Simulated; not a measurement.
Reactions of `[SiH3][SiH2]C[TeH]`.

Computed with an electronic-structure code on PBE0-D4/def2-TZVP structures; ΔE is electronic, products minus reactants. CCSD(T)/CBS is the MP2 limit (def2-TZVPP, def2-QZVPP) plus CCSD(T) − MP2 in def2-TZVPP, frozen cores. This one scheme is used for every species. DFT in def2-TZVPP. def2 core potentials past Kr. For Te outer-core shells are correlated without core-valence functions, which leaves a few kJ/mol of doubt a bond. One conformer a species, not always the lowest.

```csv
reaction,CCSD(T)/CBS(def2) (eV)
`[SiH3][SiH2]C[TeH]` + `C[SiH]1[CH2][AlH]1` → `[SiH3][SiH2][SiH]1[CH2][AlH]1` + `CC[TeH]`,0.23
`[SiH3][SiH2]C[TeH]` + `[CH3][Al]([OH])[AlH2]` → `[CH3][Al]([AlH2])[SiH3]` + `O[SiH2]C[TeH]`,?
`[SiH3][SiH2]C[TeH]` + `[AlH2][O]P` → `P[TeH]` + `[AlH2][O]C[SiH2][SiH3]`,0.49
`[SiH3][SiH2]C[TeH]` + `O[SiH3]` → `[SiH3]OC[TeH]` + `[SiH3][SiH3]`,?
`[SiH3][SiH2]C[TeH]` + `BOCO` → `O[SiH2]C[TeH]` + `BOC[SiH3]`,-1.35
`[SiH3][SiH2]C[TeH]` + CH₃NH₂ → `CNC[TeH]` + `[SiH3][SiH3]`,0.74
`[SiH3][SiH2]C[TeH]` + `[OH][AlH2]` → `[AlH2][O]C[SiH2][SiH3]` + H₂Te,0.97
```

**Question.** Fill in the missing values. (Best estimate.)

**Answer.** The calculation gave: `[SiH3][SiH2]C[TeH]` + `[CH3][Al]([OH])[AlH2]` → `[CH3][Al]([AlH2])[SiH3]` + `O[SiH2]C[TeH]`: +0.42 eV; `[SiH3][SiH2]C[TeH]` + `O[SiH3]` → `[SiH3]OC[TeH]` + `[SiH3][SiH3]`: +1.03 eV.

Largest T1 diagnostic: 0.014, for `[SiH3][SiH2][SiH]1[CH2][AlH]1`.

Wall times of runs on species here (3 to 14 atoms): PBE0-D4/def2-TZVPP single point (19 runs), 0.25 to 4.9 s each; CCSD(T)/def2-TZVPP single point (19 runs), 0.75 s to 17 min each. They ran on 2 to 4 threads of various AMD EPYC, Arm Neoverse and Intel Xeon processors (where recorded). Some hosts were shared with other jobs. The program was a development build.
